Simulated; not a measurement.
Reactions of BFH4Si (`B[SiH2]F`).

Isolated molecules relaxed with PBE0-D4/def2-TZVP; ΔE leaves out vibrations. CCSD(T)/CBS adds triple-zeta CCSD(T) − MP2 to the extrapolated MP2 energy (def2 sets, frozen cores). This one scheme is used for every species. One conformer a species, not always the lowest.

Question: Order these by ΔE at CCSD(T)/CBS, lowest first. (Estimate.)
A. `B[SiH2]F` + ethanol → `B[SiH2]OCC` + H–F
B. `B[SiH2]F` + `[NH2][AlH2]` → `F[SiH2][NH][AlH2]` + BH₃
C. `B[SiH2]F` + NH₃ → `B[SiH2]N` + H–F
D. `B[SiH2]F` + `OC[SiH](F)F` → `BOC[SiH](F)F` + `F[SiH3]`
E. `B[SiH2]F` + `N=C(O)[SiH3]` → `B/N=C(/O)[SiH3]` + `F[SiH3]`
F. `B[SiH2]F` + HCl → `B[SiH2]Cl` + H–F
G. `B[SiH2]F` + `NC(=O)S` → `BNC(=O)S` + `F[SiH3]`

Answer: D (-1.82 eV), G (-1.58 eV), E (-1.38 eV), B (-1.03 eV), F (+0.31 eV), A (+0.40 eV), C (+0.87 eV).

Largest T1 diagnostic: 0.016, for `BNC(=O)S`.

Wall-clock times of runs on species here: PBE0-D4/def2-TZVP vibrational analysis (16 runs), 1.2 s to 3.8 min each. They ran on 2 to 4 threads of various AMD EPYC, Arm Neoverse and Intel Xeon processors (where recorded). Some shared hosts; development build.
